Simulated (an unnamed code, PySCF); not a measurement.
Noncovalent pair: C2H2 (SMILES C#C) (first 4 atoms) with H4OSi (SMILES O[SiH3]); geometry from B3LYP-D3(BJ)/def2-TZVP, rigid monomers moved along the line of their centres of mass till C1···H7 is 4.18 Å.
(charge 0, multiplicity 1):
```xyz
10

C      0.1352     0.8027     0.5367
C      0.2253    -0.3889     0.4559
H      0.0585     1.8612     0.6060
H      0.3089    -1.4465     0.3811
O     -1.2970    -0.2135     5.3559
Si    -0.0055    -0.1600     6.3791
H     -1.1075    -0.1413     4.4124
H      0.9497    -1.2684     6.1236
H     -0.5533    -0.2850     7.7452
H      0.7430     1.1173     6.2589
```

Counterpoise-corrected where a basis set is named; no monomer relaxation.

Correlated levels freeze the cores. CBS: X⁻³ extrapolation of the correlation energy, Hartree–Fock from the larger set.

Codes used: unnamed code (Gaussian orbitals); PySCF for the dispersion terms.

Problem. What is the computed interaction energy (PBE-D4/def2-TZVPPD)?

Solution. -0.8 kcal/mol

The unnamed code is a first-principles code.
